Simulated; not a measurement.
Kinetic energies: the exact non-interacting value of the Kohn-Sham orbitals and orbital-free approximations, in hartree. Species: P [Ne] 3s2 3p3; Si3+ [Ne] 3s1; O4+ [He] 2s2. Calculated with a radial shooting solver on a logarithmic mesh with Libxc functionals: non-relativistic Kohn-Sham, PBE, spin-polarised, spherical densities, point nucleus. Every spin shell is full or empty, so the densities are truly spherical. Functionals are evaluated on that one density, not self-consistently.

\begin{tabular}{lrrr}
functional & P & Si3+ & O4+ \\ \hline
exact & 340.654 & 286.738 & 68.2089 \\
Thomas-Fermi & 315.55 & 265.12 & 60.925 \\
von Weizsacker & 210.94 & 183.14 & 60.939 \\
TF + vW & 526.49 & 448.26 & 121.86 \\
TF + vW/9 & 338.99 & 285.47 & 67.696 \\
LC94 & 341.32 & 287.32 & 67.719 \\
APBEK & 341.76 & 287.68 & 67.739 \\
revAPBEK & 343.03 & 288.82 & 68.265 \\
Thakkar & 340.67 & 286.86 & 67.849 \\
Pearson & 335.23 & 281.86 & 64.923 \\
PG1 & 427.44 & 363.34 & 97.799 \\
DePristo-Kress & 340.91 & 287.08 & 66.820 \\
Ernzerhof & 341.20 & 287.64 & 69.029 \\
\end{tabular}

Run times: 3 timed runs behind this took 0.09 to 0.15 s of wall time each, on one thread (processor not recorded).
